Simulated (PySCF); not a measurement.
The same groups moved round the core (quinoline silyl). Isolated molecules, 0 K electronic values unless said otherwise. Strings in code marks are SMILES.

These are PBE-D3(BJ)/def2-TZVP // PBE-D3(BJ)/def2-SVP (PySCF) values and carry that method's errors. 

```csv
species,HOMO–LUMO gap (eV),dipole moment (D)
`[SiH3]c1ccc2ccccc2n1`,3.13,2.45
`[SiH3]c1ccc2cccnc2c1`,3.35,2.46
`n1cccc2cc(ccc21)[SiH3]`,3.36,1.71
`c1c2cccc(c2ncc1)[SiH3]`,3.34,3.03
`[SiH3]c1cccc2ncccc12`,3.27,0.99
`[SiH3]c1ccnc2ccccc12`,3.21,1.31
`n1cc([SiH3])cc2ccccc12`,3.31,1.93
```
